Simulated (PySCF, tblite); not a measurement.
Isomers of CH8ClO2Si3 (doublet state). Computed with GFN2-xTB (tblite): harmonic, unscaled wavenumbers at the GFN2-xTB geometry, gas phase. Errors from tens to a few hundred cm⁻¹ against measured bands are possible. Modes of hydrogen on silicon can be 10 to 20 % off. One conformer each. Open shells enter through the occupations alone, without spin polarisation, and single modes of such species can be off by tens of per cent.

Electronic energies: B3LYP/pcH-1 single points on the GFN2-xTB geometries (PySCF, gas phase).

| SMILES | electronic energy, lowest = 0 (kcal/mol) |
| --- | --- |
| [SiH3]O[CH][SiH2]O[SiH2]Cl | 6.7 |
| [SiH3]O[SiH]OC[SiH2]Cl | 4.7 |
| [SiH3]CO[SiH2]O[SiH]Cl | 0.0 |

Task: How do GFN2-xTB zero-point energies change the relative energies?

Result: 
```csv
SMILES,ZPE (kcal/mol),of it from modes above 1550 cm⁻¹,electronic (kcal/mol),"with ZPE, lowest = 0 (kcal/mol)",lowest mode (cm⁻¹),rings
[SiH3]CO[SiH2]O[SiH]Cl,53.7,27.9,0.0,0.0,4,0
[SiH3]O[SiH]OC[SiH2]Cl,53.4,27.8,4.7,4.4,25,0
[SiH3]O[CH][SiH2]O[SiH2]Cl,51.1,27.0,6.7,4.2,3,0
```

The zero-point energies span 2.6 kcal/mol, from `[SiH3]O[CH][SiH2]O[SiH2]Cl` to `[SiH3]CO[SiH2]O[SiH]Cl`. The lowest isomer stays, but the order above it changes.

Task: And how do the electronic energies of GFN2-xTB itself compare?

Result: `[SiH3]CO[SiH2]O[SiH]Cl` 5.6; `[SiH3]O[SiH]OC[SiH2]Cl` 7.3; `[SiH3]O[CH][SiH2]O[SiH2]Cl` 0.0 kcal/mol, lowest = 0. Against the energies above, taken from the same isomer `[SiH3]CO[SiH2]O[SiH]Cl`, the largest difference is 12.3 kcal/mol.

Wall times with 15 atoms in the input: PySCF (3 runs), 2.3 to 4.3 min each. They ran on one thread of Arm Neoverse V1 or Intel Xeon at 2.5 GHz. The times give a sense of scale. The hosts were shared, so the times are rough.
